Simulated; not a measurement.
Task: Species: Cm. Configuration: [Rn] 5f7 6d1 7s2. Calculated with a radial shooting solver on a logarithmic mesh with Libxc functionals: scalar-relativistic Kohn-Sham, r2SCAN, spin-polarised, spherical densities, finite nucleus; open shells are filled with parallel spins first (spin-orbit coupling, left out, can overturn this in heavy ions); meta-GGA in the generalised Kohn-Sham scheme; Fermi nuclear charge, rms radius 5.8153 fm. Some entries of the table are withheld. Estimate them.

orbital  occ.  eigenvalue (hartree)  <1/r> (bohr^-1)  <r> (bohr)
1s down     1             -4734.883            132.6     0.01280
1s up       1             -4734.883            132.6     0.01280
2s up       1             -901.5520            31.31     0.05370
2s down     1             -901.5516            31.31     0.05370
2p up       3             -737.6356            25.51     0.05065
2p down     3             -737.6349            25.51     0.05065
3s up       1             -231.4384            11.51      0.1386
3s down     1             -231.3946            11.51      0.1386
3p up       3             -186.2481            9.888      0.1438
3p down     3             -186.2020            9.889      0.1438
3d up       5             -149.4016            9.115      0.1312
3d down     5             -149.3662            9.116      0.1312
4s up       1             -60.84909            5.030      0.2987
4s down     1             -60.82843            5.027      0.2988
4p up       3             -46.06088            4.383      0.3233
4p down     3             -46.04788            4.381      0.3234
4d up       5             -31.97246            3.955      0.3349
4d down     5             -31.95593            3.953      0.3349
4f up       7             -17.40066            3.612      0.3276
4f down     7             -17.36440            3.611      0.3276
5s up       1             -13.94047            2.283      0.6166
5s down     1             -13.81596            2.297      0.6139
5p up       3              -9.31494            1.961      0.6950
5p down     3              -9.14132            1.975      0.6915
5d up       5              -4.60691            1.644      0.8066
5d down     5              -4.39436            1.655      0.8033
6s up       1              -2.16366           0.9872       1.344
6s down     1              -1.98618           0.9663       1.367
6p up       3              -1.03065           0.7765       1.669
6p down     3              -0.90276           0.7541       1.710
5f up       7              -0.31966            1.102       1.209
7s up       1              -0.18124           0.3335         (1)
7s down     1              -0.14726           0.3017         (2)
5f down     0              -0.11233            1.066       1.286
6d up       1              -0.09256           0.4351       3.013
6d down     0              -0.03229           0.3731       3.576

Result: 
(1) 7s up <r> (bohr): 3.750
(2) 7s down <r> (bohr): 4.123

The run behind this took 0.31 s of wall time on one thread (processor not recorded).
